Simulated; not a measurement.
CH2GeN2, SMILES `[C-]#[N+][Ge][NH2]` (charge 0, multiplicity 3).

Z-matrix (Å, degrees):
```
Ge
N 1 1.8373
C 2 1.1757 1 171.85
N 1 1.8578 2 111.41 3 -180.00
H 4 1.0139 1 113.63 2 -117.24
H 4 1.0139 5 109.09 1 127.91
```
Charge 0, spin multiplicity 3.

**Question.** Give the CASSCF energy and the corrected energy for all-electron (no frozen core) SC-NEVPT2@CASSCF(2e,2o)/cc-pVTZ // PBE0-D3(BJ)/def2-TZVP run with an electronic-structure code.

**Answer.** 
* **CASSCF energy**: -2223.3247 Ha
* **corrected energy**: -2224.0085 Ha
